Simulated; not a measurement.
Values are calculated unless marked as measured or tabulated.
Isoelectronic series with 30 electrons, each ion in its NIST ground configuration. Code: a radial shooting solver on a logarithmic mesh with Libxc functionals. Model: scalar-relativistic Kohn-Sham, PBE, spin-polarised, spherical densities, point nucleus. Total energies (hartree) and orbital eigenvalues (hartree):

ion    configuration  E (hartree)         4s         3d         3p
Zn     [Ar] 3d10 4s2  -1796.01877   -0.21972   -0.37265   -3.06499
As3+   [Ar] 3d10 4s2  -2258.79374   -1.63281   -2.75313   -6.17686
Kr6+   [Ar] 3d10 4s2  -2780.45777   -3.76003   -6.37360  -10.56500
Mo12+  [Ar] 3d10 4s2  -4001.95422   -9.91748  -16.86527  -22.66930
Rh15+  [Ar] 3d10 4s2  -4703.12929  -13.92374  -23.67352  -30.33004
Cd18+  [Ar] 3d10 4s2  -5465.71491  -18.54834  -31.50764  -39.05574
Sb21+  [Ar] 3d10 4s2  -6290.70472  -23.79640  -40.36284  -48.84891
Xe24+  [Ar] 3d10 4s2  -7179.21167  -29.67561  -50.23691  -59.71528
La27+  [Ar] 3d10 4s2   -8132.4744  -36.19568  -61.12928  -71.66283
Nd30+  [Ar] 3d10 4s2   -9151.8671  -43.36826  -73.04049  -84.70131
Eu33+  [Ar] 3d10 4s2  -10238.9119  -51.20685  -85.97189  -98.84189
Dy36+  [Ar] 3d10 4s2  -11395.2954  -59.72686  -99.92545  -114.0971
Tm39+  [Ar] 3d10 4s2  -12622.8873  -68.94579  -114.9037  -130.4807
Hf42+  [Ar] 3d10 4s2  -13923.7642  -78.88340  -130.9095  -148.0076
Re45+  [Ar] 3d10 4s2  -15300.2381  -89.56198  -147.9462  -166.6939
Pt48+  [Ar] 3d10 4s2  -16754.8910  -101.0067  -166.0175  -186.5570
Tl51+  [Ar] 3d10 4s2  -18290.6177  -113.2460  -185.1272  -207.6154
Po54+  [Ar] 3d10 4s2  -19910.6791  -126.3120  -205.2796  -229.8888
Fr57+  [Ar] 3d10 4s2  -21618.7688  -140.2416  -226.4792  -253.3982
Th60+  [Ar] 3d10 4s2  -23419.0975  -155.0768  -248.7305  -278.1658
Np63+  [Ar] 3d10 4s2  -25316.5018  -170.8659  -272.0383  -304.2150
Cm66+  [Ar] 3d10 4s2  -27316.5869  -187.6651  -296.4075  -331.5707
Es69+  [Ar] 3d10 4s2  -29425.9160  -205.5403  -321.8430  -360.2590

Time and hardware: 23 timed runs behind this took 0.13 to 0.26 s of wall time each (median 0.15 s), on one thread (processor not recorded).
